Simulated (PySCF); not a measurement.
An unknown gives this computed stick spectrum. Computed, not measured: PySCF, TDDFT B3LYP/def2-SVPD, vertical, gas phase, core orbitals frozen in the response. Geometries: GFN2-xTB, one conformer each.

| state | λ (nm) | f |
| --- | --- | --- |
| S1 | 297.6 | 0.0007 |
| S2 | 285.3 | 0.0030 |
| S3 | 244.9 | 0.0029 |
| S4 | 242.9 | 0.251 |
| S5 | 241.3 | 0.0011 |
| S6 | 223.3 | 0.142 |
| S7 | 201.2 | 0.125 |
| S8 | 182.4 | 0.0001 |

Question: Which structure fits?
A. `COC/C=N\C(C)=O`
B. `CNC(=O)C1COC1`
C. `C(c1ncnc(n1)F)=C`

Answer: C. Its S1, at 4.17 eV, is the lowest among the candidates; the nearest of the others has S1 at 4.60 eV. S1 is HOMO-1→LUMO (96%). Löwdin shares by element: HOMO carbon 59% or more, nitrogen 17% or more (atoms not listed hold the other 24%); LUMO carbon 38% or more, nitrogen 24% or more (atoms not listed hold the other 38%). At the same level the other candidates give, for their lowest levels:
- `COC/C=N\C(C)=O`: 269 nm (f 0.000); 232 nm (f 0.008); 230 nm (f 0.001); 206 nm (f 0.002); 194 nm (f 0.011); T1 4.16 eV; HOMO -6.99, LUMO -1.05 eV
- `CNC(=O)C1COC1`: 216 nm (f 0.001); 202 nm (f 0.003); 195 nm (f 0.002); 194 nm (f 0.003); 191 nm (f 0.003); T1 5.27 eV; HOMO -7.13, LUMO -0.12 eV

The values belong to the conformer `[CH2:1]=[CH:2][c:3]1[n:4][cH:5][n:6][c:7]([F:8])[n:9]1`: C1–C2–C3–N4 180°.
Triplets come from the Tamm–Dancoff approximation.

Run times: 3 timed runs behind this (TDDFT B3LYP/def2-SVPD; inputs of 13 to 17 atoms) took 44 to 51 s of wall time each, on one thread of Arm Neoverse V1 or Arm Neoverse V2. The hosts were shared with other jobs.
